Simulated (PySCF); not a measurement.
**A small calculation by hand: oscillator strength and radiative lifetime**

In(F)3(HOMe) (CH4F3InO), SMILES CO.[F][In]([F])[F] (of its parts, which are bonded in the computed structure), neutral, multiplicity 1.

The structure is a stationary point at B3LYP-D3(BJ)/def2-SVP. The structure was generated by enumeration; whether it is a known compound was not checked. The def2 effective core potentials stand for the cores of In; spin–orbit coupling is left out.

TDDFT-PBE/def2-SVPD (PySCF) puts the first singlet state with f over 0.02 at 5.34 eV (vertical), with the transition dipole (-0.105, 0.345, -0.199) in atomic units.

**Question.** Find the oscillator strength, the wavelength and the radiative lifetime that this transition would have in vacuum if emission retraced absorption.

**Answer.** 
|μ|² = 0.1697 au, so |μ| = 1.05 D. ΔE = 5.34/27.211 = 0.1962 hartree. f = (2/3) ΔE |μ|² = 0.022 (the program prints 0.022).
λ = 1239.84/5.34 = 232 nm; ν = 43070 cm⁻¹.
Einstein's coefficient A = 0.6670 ν² f s⁻¹ (ν in cm⁻¹) = 2.7e7 s⁻¹, so τ = 1/A = 36 ns. This state is S4; the lower singlets have f = 0.018, 0.005, 0.006. The figure is the radiative limit of this one transition; relaxation, internal conversion, crossing to triplets and a medium change what is measured.
